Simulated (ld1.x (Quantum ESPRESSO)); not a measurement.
# PBEsol TM dataset for argon (Ar), scalar-relativistic all-electron reference.

Ar, norm-conserving Troullier–Martins (Kleinman–Bylander form), made with ld1.x (Quantum ESPRESSO) 7.5 (PBEsol, scalar-relativistic). Core [Ne], reference 3s2 3p5 (charge +1). Waves: 3s (bound): rc 1.00 bohr; 3p (bound): rc 0.90 bohr. Local part: all-electron potential smoothed inside 0.85 bohr (lloc = -1). Core correction: a·sin(br)/r model core, default radius (core density twice the valence density).

All-electron outer shells of the reference configuration (PBEsol, scalar-relativistic, ld1.x):

| shell | level (eV) | outermost node (bohr) | outermost maximum (bohr) |
| --- | --- | --- | --- |
| 3s | -36.60 | 0.52 | 1.16 |
| 3p | -22.07 | 0.49 | 1.26 |

**Question.** Does the generator finish with these settings?

**Answer.** Yes, a potential is produced and its reference levels are reproduced.

**Question.** Estimate the cutoffs (Ry, on a coarse ladder) from which the occupation-weighted sum of valence levels, in a spherical-Bessel basis at the reference potential, stays within 10 and 1 mRy of its value at 400 Ry.

**Answer.** 160 Ry and 300 Ry.

**Question.** What does a ghost test show?

**Answer.** No extra level below or beside the all-electron valence levels (s, p, d, f tested).

**Question.** Tests: 3s2 3p6; 3s2 3p4; 3s2 3p3; 3s2 3p2; 3s1 3p6; 3s2 3p5.5. Which has the largest error in its energy relative to the reference configuration, and how large is it?

**Answer.** 3s2 3p2, with +239 meV (all-electron minus pseudo) on +128.70 eV.

Run time: the calculation behind this took 0.88 s of wall time on one thread (processor not recorded).
